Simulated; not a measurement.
Species: Pa3+. Configuration: [Rn] 5f2. Method: Dirac Kohn-Sham, PBE, spin-unpolarised, spherical densities, point nucleus; open shells fill j = l - 1/2 first; computed with a radial shooting solver on a logarithmic mesh with Libxc functionals.

Unscreened Slater integrals over Kohn-Sham orbitals (eV). Large and small components are both included. Empty in this configuration: 5f7/2.

integral          value
F0(5f5/2,5f5/2)  16.790
F2(5f5/2,5f5/2)  8.2454
F4(5f5/2,5f5/2)  5.3228
F0(5f5/2,6p3/2)  14.228
F2(5f5/2,6p3/2)  6.5875
G2(5f5/2,6p3/2)  4.7257
G4(5f5/2,6p3/2)  3.4399
F0(5f5/2,6p1/2)  15.382
G2(5f5/2,6p1/2)  5.9029
F0(5f5/2,6s1/2)  16.381
G3(5f5/2,6s1/2)  5.5725
F0(5f5/2,5f7/2)  16.592
F2(5f5/2,5f7/2)  8.1405
F4(5f5/2,5f7/2)  5.2519
G2(5f5/2,5f7/2)  8.1331
G4(5f5/2,5f7/2)  5.2481
G6(5f5/2,5f7/2)  3.8272
F0(6p3/2,6p3/2)  12.969
F2(6p3/2,6p3/2)  7.1312
F0(6p3/2,6p1/2)  13.683
G2(6p3/2,6p1/2)  7.1364
F0(6p3/2,6s1/2)  14.244
G1(6p3/2,6s1/2)  8.5250
F0(6p3/2,5f7/2)  14.120
F2(6p3/2,5f7/2)  6.6082
G2(6p3/2,5f7/2)  4.8405
G4(6p3/2,5f7/2)  3.5079
F0(6p1/2,6p1/2)  14.595
F0(6p1/2,6s1/2)  15.332
G1(6p1/2,6s1/2)  10.531
F0(6p1/2,5f7/2)  15.244
G4(6p1/2,5f7/2)  4.2553
F0(6s1/2,6s1/2)  16.234
F0(6s1/2,5f7/2)  16.213
G3(6s1/2,5f7/2)  5.5911
F0(5f7/2,5f7/2)  16.400
F2(5f7/2,5f7/2)  8.0438
F4(5f7/2,5f7/2)  5.1877
F6(5f7/2,5f7/2)  3.7821

The run behind this took 0.32 s on one thread (processor not recorded).
